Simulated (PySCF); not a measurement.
Shifts of the heteroatoms

Geometry (Å), atoms numbered from 1 in this order:
```xyz
12

F     1.187    2.403    0.232
C     0.584    1.207    0.115
C    -0.796    1.141    0.050
C    -1.413   -0.093   -0.071
C    -0.656   -1.251   -0.127
C     0.725   -1.186   -0.061
C     1.344    0.045    0.060
F     2.685    0.109    0.125
H    -1.365    2.055    0.096
H    -2.489   -0.146   -0.121
H    -1.140   -2.210   -0.222
H     1.335   -2.075   -0.102
```

[PySCF 2.14: GIAO PBE0/pcSseg-1 shieldings; GFN2-xTB structure; equivalent nuclei averaged; no relativistic terms; no solvent; single conformer]

**Question.** What are the 19F shifts?

**Answer.** 
| atoms | environment | σ (ppm) | δ (ppm) |
| --- | --- | --- | --- |
| F1/F8 | aryl fluorine | 314.3 | -137.7 |

Shieldings were converted by a linear fit to measured shifts: 19F (scatter 6.0 ppm rms, 7.0 ppm with the 5 outliers that the fit left out vs CFCl3, solution or neat liquid, with a term for F on sp3 carbon). A few per cent of atoms miss by over 2 rms, more outside the fitted compound classes.

On a 600 MHz spectrometer 19F resonates near 564.6 MHz, so 1 ppm is 564.6 Hz.

Time and hardware: the PBE0/pcSseg-1 NMR shielding run behind this (12 atoms in its input) needed 19 s on one thread (processor not recorded).
